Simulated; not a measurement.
Basis-set extrapolation for `C#CB[SiH3]` (PBE0-D4/def2-TZVP geometry, frozen core). Multiplicity 1, RHF reference.

```tsv
	def2-TZVPP	def2-QZVPP
HF	-392.228573	-392.241786
MP2 correlation	-0.520572	-0.554932
CCSD(T) correlation	-0.589967	not run
```

Energies in hartree. Use E(X) = E(∞) + A·exp(−7.88·√X) for Hartree–Fock and E(X) = E(∞) + B·X^(−2.97) for correlation, with X = 3 and 4, and add CCSD(T) minus MP2 of the smaller set to the MP2 limit.

Problem. What is the CCSD(T) energy at the basis-set limit?

Solution. HF limit: -392.241786 + (-0.013213) × 0.13774 = -392.24361. MP2 limit: -0.554932 + (-0.034360) × 0.74074 = -0.58038. Higher-order term: -0.589967 − (-0.520572) = -0.06939. Total: -392.89338 hartree, 47.0 kcal/mol below CCSD(T)/def2-TZVPP.

Wall times of runs on this molecule (9 atoms): PBE0-D4/def2-TZVPP single point, 2.2 s; PBE0-D4/def2-TZVP vibrational analysis, 94 s. They ran on 2 threads of Arm Neoverse V2. The hosts were shared with other jobs. The program was a development build.
